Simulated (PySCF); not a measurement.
## Dipole response of Ds⁹⁶⁺ (darmstadtium, charge +96)

[Ne] 3s2 3p2, high-spin 3P determinant. Calculation: PySCF 2.14, in an even-tempered Gaussian basis (16 s from 41 bohr⁻², ratio 2.5; 13 p from 54 bohr⁻², ratio 2.5; 4 d from 200 bohr⁻², ratio 2.7; 4 f from 300 bohr⁻², ratio 2.7); the spin-free X2C one-electron Hamiltonian (Gaussian nucleus). Coupled (time-dependent) response in atomic units; α is the mean over directions.

| method | mean α (bohr³) | α xx, yy, zz | C₆ (like pair) | S(−4) |
| --- | --- | --- | --- | --- |
| UHF | 0.0001810 | 0.0002228, 0.0001601, 0.0001601 | 2.506e-06 | 2.176e-08 |
| PBE0 | 0.0001803 | 0.0002218, 0.0001595, 0.0001595 | 2.491e-06 | 2.160e-08 |

S(−4) is the Cauchy moment in α(ω) = α(0) + S(−4) ω² + …

Spin-orbit coupling is absent.

α(iu) at UHF:

| u (hartree) | α(iu) (bohr³) |
| --- | --- |
| 0 | 0.0001810 |
| 10.0 | 0.0001788 |
| 20.0 | 0.0001727 |
| 40.0 | 0.0001522 |
| 60.0 | 0.0001278 |
| 80.0 | 0.0001053 |
| 100 | 8.678e-05 |
| 150 | 5.649e-05 |
| 200 | 4.031e-05 |
| 300 | 2.511e-05 |
| 500 | 1.436e-05 |

For an ion, C₆ is the dispersion term alone; charge-induced terms of lower order in 1/R come first.

The components differ because the open shell of this determinant is not spherical; for a pure term their mean is the scalar polarisability.

Spin-orbit coupling is strong in this species (close to jj coupling), so the high-spin LS determinant is a model state, not a physical level.

Cost: of two timed runs behind this, the shorter needed 18 s of wall time and the longer 22 s, on one thread of Arm Neoverse N1. The hosts were shared with other jobs. Work shared with other runs, such as the integrals, isn't counted.
